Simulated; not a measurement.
Cm XXVIII, 69 electrons, occupied as [Xe] 4f14 5d1. All-electron calculation, scalar-relativistic Kohn-Sham, exchange-only LDA, spin-polarised, spherical densities, point nucleus; open shells are filled with parallel spins first (spin-orbit coupling, left out, can overturn this in heavy ions). Program: a radial shooting solver on a logarithmic mesh with Libxc functionals.

X-ray form factor f0, the Fourier transform of the density (f0(0) = 69):

sin(theta)/lambda (1/angstrom)  f0 (electrons)
0.05                                    68.848
0.1                                     68.396
0.15                                    67.655
0.2                                     66.644
0.25                                    65.387
0.3                                     63.914
0.4                                     60.455
0.5                                     56.545
0.6                                     52.451
0.8                                     44.530
1                                       37.703
1.25                                    30.939
1.5                                     25.754
2                                       18.747

Timing: the calculation behind this took 0.37 s on one thread (processor not recorded).
